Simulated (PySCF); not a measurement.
Quadrupole couplings in `[Te](C)/C=C/CC#N`, C₅H₇NTe

Atom-mapped SMILES (the numbers label the heavy atoms): `[CH3:1][Te:2]/[CH:3]=[CH:4]/[CH2:5][C:6]#[N:7]`; H(Xn) means a hydrogen on atom n.

[PySCF 2.14.0: field gradients with picture change; PBE/pcSseg-1 (x2c-TZVPall-2c with s functions decontracted on Te), 2c X2C, spin–orbit coupling included (SNSO), no solvent, Gaussian nuclear model, GFN2-xTB geometry] The geometry comes from tight binding; its bonds to heavy atoms can be off by up to a tenth of an ångström.

Quadrupole moments (barn): 14N 0.02044.

Task: Give Vzz, the asymmetry η and eQq/h.

Result: 
```csv
nucleus,atoms,Vzz (au),η,eQq/h (MHz)
14N,N7,-0.919,0.04,-4.41
```

Task: What do the heavy atoms' gradients become without picture change?

Result: 
```
atoms  with picture change  without
  Te2               -9.467  -10.301
```

Vzz in au. Without picture change the untransformed operator acts on decoupled orbitals, whose amplitude near the nucleus is too large.

The PySCF run behind this (14 atoms in its input) took 3 min of wall time on one thread of Arm Neoverse N1, with a peak memory of 1.1 GiB. The host was shared, so the time is rough.
